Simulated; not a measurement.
`C=C1O[SiH2]O1` → `O=C1OC1[SiH3]`  (isomerisation)

Calculated with an electronic-structure code (gas phase, PBE0-D4/def2-TZVP geometries, no zero-point term in ΔE). CCSD(T)/CBS is the MP2 limit (def2-TZVPP, def2-QZVPP) plus CCSD(T) − MP2 in def2-TZVPP, frozen cores. Functionals use def2-TZVPP. B3LYP here is the variant with VWN-RPA as its local correlation; programs differ in this. HSE06 is defined as in plane-wave codes.

Problem. Is it downhill or uphill in electronic energy at CCSD(T)/CBS, and by how much? (Estimate.)

Solution. The program gave: Uphill: ΔE = +230.7 kJ/mol.

Problem. What do these levels give: LDA (SPW92), r2SCANh-D4, B2PLYP, B3LYP, r2SCAN0, HSE06, RPA@PBE/def2-TZVPP, HF/def2-SVP, CCSD(T)/def2-SVP, MP2/def2-TZVPP, SCS-MP2/def2-TZVPP, HF/def2-QZVPP? (Best estimate.)

Solution. The calculation gave: LDA (SPW92) 217.8, r2SCANh-D4 220.1, B2PLYP 219.1, B3LYP 214.5, r2SCAN0 229.0, HSE06 212.8, RPA@PBE/def2-TZVPP 208.5, HF/def2-SVP 209.0, CCSD(T)/def2-SVP 174.1, MP2/def2-TZVPP 226.6, SCS-MP2/def2-TZVPP 224.0, HF/def2-QZVPP 247.6 kJ/mol.

Largest T1 diagnostic among the species: 0.016.

Leaving LDA and LC-ωPBE aside and taking each functional with its dispersion term where it has one, the values, not all of them listed here, spread over 56.3 kJ/mol, from revPBE-D4 to BHLYP-D4. LDA lies +27.5 kJ/mol from PBE without D4. In def2-TZVPP, CCSD(T) changes the Hartree–Fock value by −22.3 kJ/mol (the triples alone add −7.4 kJ/mol) and MP2 changes it by −18.6 kJ/mol. At CCSD(T), def2-SVP lies −56.6 kJ/mol from the extrapolated value and def2-TZVPP −7.7 kJ/mol.

Wall times of runs on species here (9 atoms): revPBE-D4/def2-TZVPP single point (2 runs), 3 to 3.1 s each; LC-wPBE/def2-TZVPP single point (2 runs), 3.6 s each; BHLYP-D4/def2-TZVPP single point (2 runs), 4 to 4.1 s each; r2SCANh-D4/def2-TZVPP single point (2 runs), 7 to 7.5 s each; PBE0-D4/def2-TZVP relaxation (2 runs), 28 to 41 s each; PBE0-D4/def2-TZVP vibrational analysis (2 runs), 3 min each. They ran on 2 threads of Arm Neoverse V1. The hosts were shared, and the program was a development build.
